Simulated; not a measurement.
Polarisability of neutral dubnium, [Rn] 5f14 6d3 7s2, at imaginary frequency. All-electron calculation, scalar-relativistic Kohn-Sham, LB94 model potential, spin-polarised, spherical densities, finite nucleus; open shells are filled with parallel spins first (spin-orbit coupling, left out, can overturn this in heavy ions); Fermi nuclear charge, rms radius 5.96 fm (estimated from 0.836 A^(1/3) + 0.57 fm). Program: a radial shooting solver on a logarithmic mesh with Libxc functionals. Response by self-consistent Sternheimer equations with the Hartree and adiabatic LDA kernel, the relativistic mass of each level held fixed and spin-orbit coupling left out.

w (hartree)  alpha1(iw) (bohr^3)
0.00266                    59.36
0.0143                     59.05
0.0360                     57.45
0.0697                     53.26
0.118                      46.22
0.186                      37.28
0.280                      27.87
0.413                      19.47
0.605                      12.93
0.892                      8.253
1.35                       5.058
2.12                       2.900
3.59                       1.467
6.94                      0.5754
17.5                      0.1296

Static values: alpha1 = 59.37 bohr^3 (8.798 angstrom^3; uncoupled 117.6). C6 = 724.0, triple-dipole C9 = 28900 atomic units. One-pole (London) frequency 4 C6 / (3 alpha1^2) = 0.274 hartree, against 0.276 for minus the highest occupied eigenvalue. Recommended static value: 42 bohr^3 (Schwerdtfeger and Nagle, 2023 table).

Run time: the calculation behind this took 5.1 s (wall time) on one thread (processor not recorded).
